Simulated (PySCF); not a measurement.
## EPR parameters of C6H9O2

Species: C₆H₉O₂ (doublet state).
Z-matrix (Å and degrees, GFN2-xTB geometry), rows numbered from 1:
```
C 
C   1  1.5252
C   2  1.5214  1  112.30
O   2  1.4392  1  110.48  3   118.44
C   4  1.3185  2  116.24  1    66.20
C   5  1.4826  4  138.29  2   162.61
C   5  1.3709  4  150.50  2    30.72
O   7  1.2102  5  152.64  6   175.34
H   1  1.0880  2  110.08  3   -59.63
H   1  1.0860  2  109.72  3    60.38
H   1  1.0877  2  110.21  3  -179.96
H   2  1.0992  1  109.30  3  -122.85
H   3  1.0867  2  110.16  1   178.07
H   3  1.0870  2  109.90  1    58.40
H   3  1.0859  2  109.91  1   -61.79
H   6  1.0857  5  119.06  7  -104.63
H   6  1.0871  5  119.80  7   110.82
```

The hyperfine couplings belong to this conformer and change with its torsions.

Identity: `[C]1(CC1=O)OC(C)C` [radical].

Computed, not measured: UKS B3LYP, pcH-1 on C H O, non-relativistic, mean-field spin-orbit, GIAO in PySCF 2.14.0. Isolated species at its GFN2-xTB geometry (one conformer only). A GFN2-xTB geometry isn't a minimum of the functional, and hyperfine couplings can be far from their values at a DFT geometry. Stability of the SCF solution: not tested.

```json
{"g1, g2, g3": "2.00225, 2.00493, 2.00887", "g_iso": "2.00535", "Form of g": "rhombic: the two nearest values differ by 41 % of g3 − g1", "⟨S²⟩": "0.7581 (exact 0.7500)", "α and β electrons": "31, 30", "HOMO–LUMO gap, α and β orbitals": "6.33, 3.62 eV"}
```

Hyperfine couplings atom by atom, in mT; T1 to T3 are the principal values of the dipolar part; ρ(0) is the spin density at the nucleus (MHz turned into mT with g_iso):

| atom | isotope | a_iso | T1 | T2 | T3 | Mulliken spin population | ρ(0) (bohr⁻³) |
| --- | --- | --- | --- | --- | --- | --- | --- |
| C1 | 13C | 0.05 | -0.05 | -0.01 | 0.06 | 0.01 | 0.0013 |
| C2 | 13C | -0.14 | -0.04 | -0.02 | 0.06 | -0.01 | -0.0035 |
| C3 | 13C | -0.01 | -0.02 | -0.01 | 0.03 | 0.00 | -0.0002 |
| O4 | 17O | -0.83 | -2.08 | 1.02 | 1.06 | 0.13 | 0.0386 |
| C5 | 13C | 2.16 | -1.66 | -1.63 | 3.28 | 0.51 | 0.0539 |
| C6 | 13C | -1.03 | -0.19 | 0.06 | 0.13 | -0.05 | -0.0258 |
| C7 | 13C | -0.75 | -0.52 | 0.05 | 0.47 | 0.02 | -0.0187 |
| O8 | 17O | -0.70 | -3.20 | 1.55 | 1.65 | 0.27 | 0.0323 |
| H9 | 1H | -0.02 | -0.06 | -0.06 | 0.11 | 0.00 | -0.0001 |
| H10 | 1H | -0.05 | -0.05 | -0.04 | 0.08 | 0.00 | -0.0003 |
| H11 | 1H | 0.01 | -0.12 | -0.06 | 0.18 | 0.00 | 0.0000 |
| H12 | 1H | 0.31 | -0.12 | -0.07 | 0.19 | 0.01 | 0.0019 |
| H13 | 1H | -0.01 | -0.05 | -0.05 | 0.10 | 0.00 | 0.0000 |
| H14 | 1H | -0.01 | -0.05 | -0.05 | 0.09 | 0.00 | 0.0000 |
| H15 | 1H | -0.03 | -0.03 | -0.03 | 0.06 | 0.00 | -0.0002 |
| H16 | 1H | 5.39 | -0.18 | -0.07 | 0.25 | 0.07 | 0.0339 |
| H17 | 1H | 3.70 | -0.16 | -0.06 | 0.22 | 0.05 | 0.0232 |

The Mulliken spin populations are largest on C5 (+0.51), O8 (+0.27), O4 (+0.13) and H16 (+0.07).

The SMILES `CC(C)O[C]1CC1=O` draws the unpaired electron on C5, whose computed spin population is only +0.51.

Axes: g3 points within 9° of the C5–C7 bond.

Under fast tumbling the dipolar parts average out, and these isotropic splittings remain: 2 × 1H (H16/H17, I = 1/2, 3 lines) with 4.55 mT and 1 × 1H (H12, I = 1/2, 2 lines) with 0.31 mT.

Nuclei that the bonding pattern makes equivalent are averaged, as if the motion that swaps them (rotation, inversion, ring flip) were fast. The 1H value of +127.6 MHz is a mean of couplings from 103.9 to 151.3 MHz in this one geometry, not an average over conformers.

The 17O coupling of O4 (-23.4 MHz) shows only in satellite lines or after enrichment, since that isotope makes up about 0.038 % of natural oxygen.

The 13C coupling of C5 (60.6 MHz) shows only in satellite lines or after enrichment, since that isotope makes up about 1.07 % of natural carbon.

β density exceeds α density at some nuclei, such as C6 (-0.0258), C7 (-0.0187) and C2 (-0.0035), spin density in bohr⁻³. In a single determinant that takes different orbitals for the two spins, that is spin polarisation.

Time: 78 s of wall time (with the writing of density and orbital grids); peak memory 0.97 GiB. Hardware: an Arm Neoverse V1 with one thread, shared host with 64 logical CPUs at a one-minute load of 20.
